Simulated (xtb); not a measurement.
xtb input (GFN2-xTB):

```bash
xtb mol.xyz --gfn 2 --ohess tight --chrg 0 --uhf 2
```
mol.xyz:
```
3

Hf     0.01265105    -0.03271915    -1.75406461
C     -0.00367841    -0.00134254     0.24020234
C      0.00786954     0.01810291     1.47939583
```

Output:

```
           -------------------------------------------------
          |                Calculation Setup                |
           -------------------------------------------------

           -------------------------------------------------
          |                 G F N 2 - x T B                 |
           -------------------------------------------------

        Reference                      10.1021/acs.jctc.8b01176
      * Hamiltonian:
        H0-scaling (s, p, d)           1.850000    2.230000    2.230000
        zeta-weighting                 0.500000
      * Dispersion:
        s8                             2.700000
        a1                             0.520000
        a2                             5.000000
        s9                             5.000000
      * Repulsion:
        kExp                           1.500000    1.000000
        rExp                           1.000000
      * Coulomb:
        alpha                          2.000000
        third order                    shell-resolved
        anisotropic                    true
        a3                             3.000000
        a5                             4.000000
        cn-shift                       1.200000
        cn-exp                         4.000000
        max-rad                        5.000000

          ...................................................
          :                      SETUP                      :
          :.................................................:
          :  # basis functions                  18          :
          :  # atomic orbitals                  17          :
          :  # shells                            7          :
          :  # electrons                        12          :
          :  max. iterations                   250          :
          :  Hamiltonian                  GFN2-xTB          :
          :  restarted?                      false          :
          :  GBSA solvation                  false          :
          :  PC potential                    false          :
          :  electronic temp.          300.0000000     K    :
          :  accuracy                    1.0000000          :
          :  -> integral cutoff          0.2500000E+02      :
          :  -> integral neglect         0.1000000E-07      :
          :  -> SCF convergence          0.1000000E-05 Eh   :
          :  -> wf. convergence          0.1000000E-03 e    :
          :  Broyden damping             0.4000000          :
          :  net charge                          0          :
          :  unpaired electrons                  2          :
          ...................................................

 iter      E             dE          RMSdq      gap      omega  full diag
   1      7.6510963  0.765110E+01  0.691E+01    1.46       0.0  T
   2      0.2269238 -0.742417E+01  0.506E+01   26.29       1.0  T
   3     -1.2621628 -0.148909E+01  0.265E+01    5.49       1.0  T
   4     -2.2858928 -0.102373E+01  0.218E+01    1.21       1.0  T
   5     -2.6358259 -0.349933E+00  0.218E+01    0.69       1.0  T
   6     -1.6477629  0.988063E+00  0.256E+01    3.54       1.0  T
[...]
   full:        0.007      -0.044      -2.817       7.162
molecular quadrupole (traceless):
                xx          xy          yy          xz          yz          zz
 q only:       -0.721      -0.000      -0.720      -0.026       0.052       1.440
  q+dip:       -5.342      -0.001      -5.337      -0.084       0.293      10.679
   full:       -2.477      -0.001      -2.474      -0.063       0.158       4.950

           -------------------------------------------------
          |                Geometry Summary                 |
           -------------------------------------------------

      molecular mass/u    :      202.5064505
   center of mass at/Å    :        0.0092708      -0.0294702      -1.5476418
  moments of inertia/u·Å² :        0.6790877E-05   0.1751716E+03   0.1751716E+03
rotational constants/cm⁻¹ :        0.2482394E+07   0.9623499E-01   0.9623499E-01

 * 1 selected distances

     #   Z          #   Z                                           value/Å
     2   6 C        3   6 C                                       1.2097753 (max)

 * 1 distinct bonds (by element types)

   Z      Z             #   av. dist./Å        max./Å        min./Å
   6 C    6 C           1     1.2097753     1.2097753     1.2097753

           -------------------------------------------------
          |               Frequency Printout                |
           -------------------------------------------------
 vibrational frequencies (cm⁻¹)
eigval :        0.00     0.00     0.00     0.00     0.00   214.99
eigval :      214.99   273.30  1979.12
 reduced masses (amu)
   1:168.48   2:168.45   3:158.74   4: 21.06   5: 21.03   6: 13.00   7: 13.00   8: 31.75
   9: 12.01
 IR intensities (km·mol⁻¹)
   1:  0.14   2:  0.14   3:  0.00   4: 12.23   5: 12.22   6: 10.20   7: 10.20   8: 26.36
   9:843.09
 Raman intensities (Ä⁴*amu⁻¹)
   1:  0.00   2:  0.00   3:  0.00   4:  0.00   5:  0.00   6:  0.00   7:  0.00   8:  0.00
   9:  0.00
 output can be read by thermo (or use thermo option).
 writing <g98.out> molden fake output.
 recommended (thermochemical) frequency scaling factor: 1.0
           -------------------------------------------------
          |             Thermodynamic Functions             |
           -------------------------------------------------

cin symmetry found (for desy threshold:  0.10E+00) used in thermo

          ...................................................
          :                      SETUP                      :
          :.................................................:
          :  # frequencies                           4      :
          :  # imaginary freq.                       0      :
          :  linear?                              true      :
          :  only rotor calc.                    false      :
          :  symmetry                              cin      :
          :  rotational number                       1      :
          :  scaling factor                  1.0000000      :
          :  rotor cutoff                   50.0000000 cm⁻¹ :
          :  imag. cutoff                  -20.0000000 cm⁻¹ :
          :.................................................:

    mode    ω/cm⁻¹     T·S(HO)/kcal·mol⁻¹    T·S(FR)/kcal·mol⁻¹   T·S(vib)
   ------------------------------------------------------------------------
       1    214.99    -0.59657 ( 99.71%)    -0.62426 (  0.29%)    -0.59665
       2    214.99    -0.59657 ( 99.71%)    -0.62426 (  0.29%)    -0.59665
Note: The following floating-point exceptions are signalling: IEEE_UNDERFLOW_FLAG IEEE_DENORMAL
normal termination of xtb
       3    273.30    -0.46967 ( 99.89%)    -0.55322 (  0.11%)    -0.46976
   ------------------------------------------------------------------------

   temp. (K)  partition function   enthalpy   heat capacity  entropy
                                   cal/mol     cal/K/mol   cal/K/mol   J/K/mol
 298.15  VIB   3.27                  960.417      5.366      5.580
         ROT  0.215E+04              592.502      1.987     17.239
         INT  0.705E+04             1552.919      7.354     22.819
         TR   0.279E+28             1481.254      4.968     41.802
         TOT                        3034.1726    12.3217    64.6209   270.3737

       T/K    H(0)-H(T)+PV         H(T)/Eh          T*S/Eh         G(T)/Eh
   ------------------------------------------------------------------------
    298.15    0.483526E-02    0.109462E-01    0.307035E-01   -0.197573E-01
   ------------------------------------------------------------------------

         :::::::::::::::::::::::::::::::::::::::::::::::::::::
         ::                  THERMODYNAMIC                  ::
         :::::::::::::::::::::::::::::::::::::::::::::::::::::
         :: total free energy          -5.462954153089 Eh   ::
         ::.................................................::
         :: total energy               -5.443196900318 Eh   ::
         :: zero point energy           0.006110940004 Eh   ::
         :: G(RRHO) w/o ZPVE           -0.025868192774 Eh   ::
         :: G(RRHO) contrib.           -0.019757252771 Eh   ::
         :::::::::::::::::::::::::::::::::::::::::::::::::::::

optimized geometry written to: xtbopt.xyz

           -------------------------------------------------
          | TOTAL ENERGY               -5.443196900318 Eh   |
          | TOTAL ENTHALPY             -5.432250698451 Eh   |
          | TOTAL FREE ENERGY          -5.462954153089 Eh   |
          | GRADIENT NORM               0.000057904018 Eh/α |
          | HOMO-LUMO GAP               0.000000026233 eV   |
           -------------------------------------------------

------------------------------------------------------------------------
------------------------------------------------------------------------
 total:
 SCF:
 ANC optimizer:
 analytical hessian:
```
